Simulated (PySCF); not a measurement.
Ga(OH)3(NH3) (GaH6NO3), SMILES N.[OH][Ga]([OH])[OH] (of its parts, which are bonded in the computed structure), neutral, multiplicity 1. Atoms are numbered in the order given.

```xyz
11

Ga     0.0000     0.0000     0.1914
O      1.3245     1.2053     0.4537
H      2.0186     0.8567     1.0262
O      0.3815    -1.7497     0.4537
H     -0.2673    -2.1766     1.0262
O     -1.7061     0.5444     0.4537
H     -1.7513     1.3198     1.0262
N      0.0000     0.0000    -1.8862
H     -0.9148     0.2941    -2.2325
H      0.2027    -0.9393    -2.2325
H      0.7121     0.6452    -2.2325
```
Charge 0, spin multiplicity 1.

Geometry: r2SCAN-D4/def2-SVP. Other conformers were not sampled.

The numbers are results of r2SCAN-D4/def2-SVP (PySCF), not measurements.

Frequencies are harmonic and unscaled.

Modes within 1.5 cm⁻¹ of each other (mostly degenerate sets) share a row, with their intensities summed.

```csv
mode,ν (cm⁻¹),IR (km/mol),moving atoms (share of kinetic energy)
1–2,54,40.5,"O 51 %, H 27 %, N 20 %"
3–4,153,55.1,"O 42 %, H 37 %, Ga 17 %"
5,155,0.6,H 98 %
6,201,129.6,"O 61 %, Ga 20 %, H 11 %"
7–8,215,46.0,"H 65 %, O 30 %"
9,252,69.1,"H 85 %, Ga 10 %"
10,398,46.0,"N 59 %, H 24 %, Ga 17 %"
11–12,604,30.6,"H 76 %, N 18 %"
13,632,16.2,O 97 %
14–15,693,275.6,"O 70 %, Ga 25 %"
16,783,4.0,H 92 %
17–18,798,284.8,"H 89 %, O 8 %"
19,1137,210.0,"H 81 %, N 19 %"
20–21,1617,48.9,H 95 %
22,3462,13.9,H 98 %
23–24,3609,118.0,"H 92 %, N 8 %"
25–27,3867,123.2,H 94 %
```
